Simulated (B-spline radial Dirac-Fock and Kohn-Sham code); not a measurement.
# Kohn-Sham estimates against Dirac-Fock for the levels of Fm⁹⁴⁺

System: Fm⁹⁴⁺, [He] 2s2 2p2.

The density-functional columns are spherical, spin-unpolarised Dirac-Kohn-Sham results without Breit or QED terms: −ε is minus the orbital energy of the initial state and ΔSCF the difference of two total energies. The reference in the last column comes from relaxed Dirac-Fock hole states (ΔSCF) with Breit and QED corrections and a finite nucleus. All numbers are from a radial finite-basis atomic code, in eV; a selection of levels is shown. For the 1s level of heavy atoms much of the gap between ΔSCF and the reference is the Breit and QED part, -880.3 eV here; for other levels the error of the functional can be larger.

```
level    LDA −ε  LDA ΔSCF  Dirac-Fock
    K  155066.5  156045.6    155133.1
   L1   38874.8   39116.2     38985.1
 L2,3   34243.4   34501.1     34427.6
```

Values without a named source are computed, but for edge energies of neutral atoms, which are taken from tables.
